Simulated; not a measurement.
Minus the highest occupied eigenvalue as an estimate of the ionisation energy, Yb40+ to Yb59+. The LB94 potential has the -1/r tail that LDA and GGA lack but no energy functional. Method: scalar-relativistic Kohn-Sham, LB94 model potential, spin-polarised, spherical densities, finite nucleus; open shells are filled with parallel spins first (spin-orbit coupling, left out, can overturn this in heavy ions); Fermi nuclear charge, rms radius 5.3108 fm; computed with a radial shooting solver on a logarithmic mesh with Libxc functionals.

| species | configuration | HOMO | -e(HOMO) (eV) | <r> (bohr) | IE, NIST (eV) | kind |
|---|---|---|---|---|---|---|
| Yb40+ | [Ar] 3d10 4s2 | 4s | 1998.6 | 0.424 | 1978 | theory |
| Yb41+ | [Ar] 3d10 4s1 | 4s up | 2055.1 | 0.422 | 2036 | semi-emp. |
| Yb42+ | [Ar] 3d10 | 3d | 3447.5 | 0.190 | 3443 | theory |
| Yb43+ | [Ar] 3d9 | 3d down | 3565.1 | 0.189 | 3555 | theory |
| Yb44+ | [Ar] 3d8 | 3d down | 3684.0 | 0.187 | 3677 | theory |
| Yb45+ | [Ar] 3d7 | 3d down | 3804.0 | 0.185 | 3805 | theory |
| Yb46+ | [Ar] 3d6 | 3d down | 3925.1 | 0.184 | 3929 | theory |
| Yb47+ | [Ar] 3d5 | 3d up | 4073.3 | 0.182 | 4051 | theory |
| Yb48+ | [Ar] 3d4 | 3d up | 4198.9 | 0.181 | 4238 | theory |
| Yb49+ | [Ar] 3d3 | 3d up | 4325.8 | 0.179 | 4364 | theory |
| Yb50+ | [Ar] 3d2 | 3d up | 4453.7 | 0.178 | 4502 | theory |
| Yb51+ | [Ar] 3d1 | 3d up | 4582.7 | 0.176 | 4630 | theory |
| Yb52+ | [Ar] | 3p | 5064.2 | 0.198 | 4988 | theory |
| Yb53+ | [Ne] 3s2 3p5 | 3p down | 5180.0 | 0.197 | 5101 | theory |
| Yb54+ | [Ne] 3s2 3p4 | 3p down | 5296.2 | 0.196 | 5224 | theory |
| Yb55+ | [Ne] 3s2 3p3 | 3p up | 5431.2 | 0.195 | 5339 | theory |
| Yb56+ | [Ne] 3s2 3p2 | 3p up | 5549.7 | 0.194 | 5731 | theory |
| Yb57+ | [Ne] 3s2 3p1 | 3p up | 5668.7 | 0.193 | 5860 | theory |
| Yb58+ | [Ne] 3s2 | 3s | 6139.4 | 0.197 | 6111 | theory |
| Yb59+ | [Ne] 3s1 | 3s up | 6262.7 | 0.196 | 6236 | theory |

Reference values: NIST Atomic Spectra Database (exp. = measured, semi-emp. = semi-empirical, theory = theoretical value adopted there). Open shells are spherical and high-spin; term and fine-structure splittings are not resolved. Spin-orbit splitting is averaged out at the scalar-relativistic level.

Timing: 20 timed runs behind this took 0.08 to 0.14 s of wall time each (median 0.12 s), on one thread (processor not recorded).
